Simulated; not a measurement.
Q: Coulomb parameter of the 4f shell of the gadolinium ion Gd+ in the model configuration [Xe] 4f6 5d1 6s1 6p1, as a second difference U = [E(n + 0.5) + E(n - 0.5) - 2 E(n)] / (0.5)^2 with all orbitals relaxed. "Bare": the charge of the atom changes with n. "Screened": the 6p shell takes up the change at fixed total charge, which measures U(4f,4f) + U(6p,6p) - 2 U(4f,6p). Method: scalar-relativistic Kohn-Sham, PBE, spin-unpolarised, spherical densities, finite nucleus; Fermi nuclear charge, rms radius 5.1569 fm; computed with a radial shooting solver on a logarithmic mesh with Libxc functionals. Estimate both.

A: U(bare) = 17.229 eV, U(screened by 6p) = 9.710 eV, against the Slater integral F0(4f,4f) = 31.083 eV with frozen orbitals.

Time and hardware: 5 timed runs behind this needed 0.15 to 0.16 s of wall time each (median 0.15 s), on one thread of Arm Neoverse V2. The hosts were shared with other jobs, which can slow a run.
